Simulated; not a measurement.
def2 core potentials replace the inner electrons of In.

In23N23H52 rod of 10 cages (charge 0, multiplicity 1)

Computed with PBE-D3(BJ)/def2-SVP.

| Quantity | Value |
|---|---|
| HOMO | -4.29 eV |
| dipole moment | 59.12 D |
| LUMO | -3.67 eV |
| HOMO–LUMO gap | 0.62 eV |
| vertical ionisation energy (Delta-SCF) | 5.85 eV |
| vertical electron affinity (Delta-SCF) | 2.32 eV |
| total energy | -154069.49 eV |

```xyz
98

In     1.9259    -0.7347    -0.8389
N      0.6282    -1.8618     0.5605
N      0.6627     0.6600    -1.8288
N      3.1646     0.6661     0.5581
In    -0.6208    -3.2722    -0.8126
In    -0.6673    -0.6708    -3.2288
In    -0.6937    -0.6877     1.6938
In    -0.7322     1.9267    -0.8437
In     1.8783     1.8703    -3.2318
In     1.8397     1.8404     1.6885
In     4.4661     1.8063    -0.8195
N     -1.8797    -1.8818    -1.8175
N     -1.8643     0.6323     0.5547
N      0.6117     0.6220     3.0621
N      0.6678     3.1650     0.5547
N      3.2016     3.1968    -1.8122
In    -3.2714    -0.6196    -0.8187
In     1.8106     4.4636    -0.8234
N     -1.9101    -4.3776     0.6027
N     -1.8953    -1.8889     3.0941
N      3.1302     3.1305     3.0775
N      5.6904     3.1999     0.6086
In    -3.2061    -3.2149    -3.1928
In    -3.2311    -3.2249     1.7643
In     4.4136     4.4072    -3.1939
In     4.3906     4.3903     1.7678
N     -4.3798    -1.9053     0.5971
N      3.2025     5.6890     0.6049
In    -3.1969    -5.8060    -0.7081
In     7.0364     4.3538    -0.6632
N     -4.4215    -4.4237    -1.7815
N      5.6966     5.6907    -1.6584
In    -5.8049    -3.1941    -0.7157
In     4.3593     7.0328    -0.6668
N     -4.3873    -4.3748     3.1960
N      5.6142     5.6187     3.2163
N     -4.4733    -6.8435     0.7456
N      8.1088     5.7130     0.9011
In    -5.7217    -5.7291    -3.1232
In    -5.8417    -5.8299     2.0451
In     7.0448     7.0437     2.2715
N     -6.8491    -4.4635     0.7388
N      5.7184     8.1067     0.8965
In    -5.7362    -8.3524    -0.4371
N     -6.8913    -6.8888    -1.6092
In    -8.3567    -5.7256    -0.4471
H      3.1635    -1.7325    -1.5303
H      1.2107    -2.4776     1.1531
H      3.7442     0.0481     1.1513
H      0.6087    -4.2815    -1.5051
H      0.5489    -1.6969    -3.9532
H     -1.6938     0.5454    -3.9529
H     -1.7263     3.1648    -1.5391
H      3.1126     0.8585    -3.9441
H      0.8704     3.1027    -3.9528
H      5.7360     0.8482    -1.5077
H     -2.4815     1.2161     1.1445
H      0.0240     1.2044     3.6774
H      1.1883     0.0377     3.6860
H      0.0495     3.7460     1.1462
H     -4.2785     0.6081    -1.5182
H      0.8541     5.7329    -1.5159
H     -1.3259    -4.9992     1.1870
H     -2.4768    -1.3062     3.7147
H     -1.3118    -2.4717     3.7128
H      2.5383     3.7015     3.6998
H      3.7019     2.5374     3.6979
H      6.2512     2.5663     1.2030
H     -2.0086    -4.2589    -3.9286
H     -4.2455    -2.0237    -3.9442
H      5.7065     3.4538    -3.8762
H      3.4616     5.7014    -3.8761
H     -5.0030    -1.3200     1.1786
H      2.5684     6.2510     1.1975
H     -1.9860    -6.8449    -1.4034
H      8.3773     3.5612    -1.4142
H      6.2542     6.2473    -2.3293
H     -6.8385    -1.9837    -1.4192
H      3.5684     8.3732    -1.4200
H     -4.9582    -3.7820     3.8163
H     -3.7978    -4.9444     3.8207
H      4.9858     6.1463     3.8425
H      6.1386     4.9934     3.8482
H     -3.8660    -7.4598     1.3122
H      8.7402     5.0986     1.4400
H      8.7593     6.2868     0.3397
H     -4.6197    -6.8492    -3.9040
H     -6.8354    -4.6320    -3.9192
H     -6.6032    -6.5870     3.4150
H      7.9530     7.9502     3.4380
H     -7.4659    -3.8535     1.3019
H      5.1050     8.7419     1.4321
H      6.2947     8.7534     0.3333
H     -4.5990    -9.2330    -1.4379
H     -6.7450    -9.0784     0.8113
H     -7.4838    -7.4816    -2.2198
H     -9.2280    -4.5880    -1.4556
H     -9.0918    -6.7283     0.8007
```
Charge 0, spin multiplicity 1.
